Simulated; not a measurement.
Values are calculated unless marked as measured or tabulated.
Task: Species: No I. Configuration: [Rn] 5f14 7s2 (the NIST ground configuration). Code: a radial shooting solver on a logarithmic mesh with Libxc functionals. Model: scalar-relativistic Kohn-Sham, LDA (Slater exchange, Perdew-Wang correlation), spin-polarised, spherical densities, point nucleus; hard spherical wall at 2 bohr. Some entries of the table are withheld. Estimate them.

| orbital | occ. | eigenvalue (hartree) | r(max) (bohr) | <1/r> (bohr^-1) |
|---|---|---|---|---|
| 1s | 2 | -5522.696 | 0.006602 | (1) |
| 2s | 2 | -1073.509 | 0.04074 | 35.65 |
| 2p | 6 | -851.3229 | 0.03614 | 27.62 |
| 3s | 2 | -277.2775 | 0.1164 | 12.95 |
| 3p | 6 | -217.1182 | 0.1222 | 10.74 |
| 3d | 10 | -173.6735 | 0.1004 | 9.829 |
| 4s | 2 | -72.46729 | (2) | 5.669 |
| 4p | 6 | -52.95693 | 0.2818 | 4.807 |
| 4d | 10 | -36.42089 | 0.2843 | (3) |
| 4f | 14 | -19.88669 | 0.2422 | 3.989 |
| 5s | 2 | -14.73185 | 0.5235 | 2.627 |
| 5p | 6 | -8.49135 | 0.5907 | 2.197 |
| 5d | 10 | -2.87459 | 0.6610 | 1.822 |
| 6s | 2 | -0.14629 | 1.110 | 1.164 |
| 6p | 6 | 1.61769 | 1.272 | 1.061 |
| 5f | 14 | 2.18365 | 0.8138 | 1.336 |
| 6d | 0 | 3.74525 | 1.401 | 1.060 |
| 7s | 2 | 6.51051 | 1.585 | 1.210 |
| 6f | 0 | 6.64322 | 1.512 | (4) |
| 7p | 0 | 8.81978 | 1.632 | 1.237 |

Result: 
(1) 1s <1/r> (bohr^-1): 151.3
(2) 4s r(max) (bohr): 0.2581
(3) 4d <1/r> (bohr^-1): 4.330
(4) 6f <1/r> (bohr^-1): 1.212

Timing: the run behind this took 0.35 s of wall time on one thread (processor not recorded).
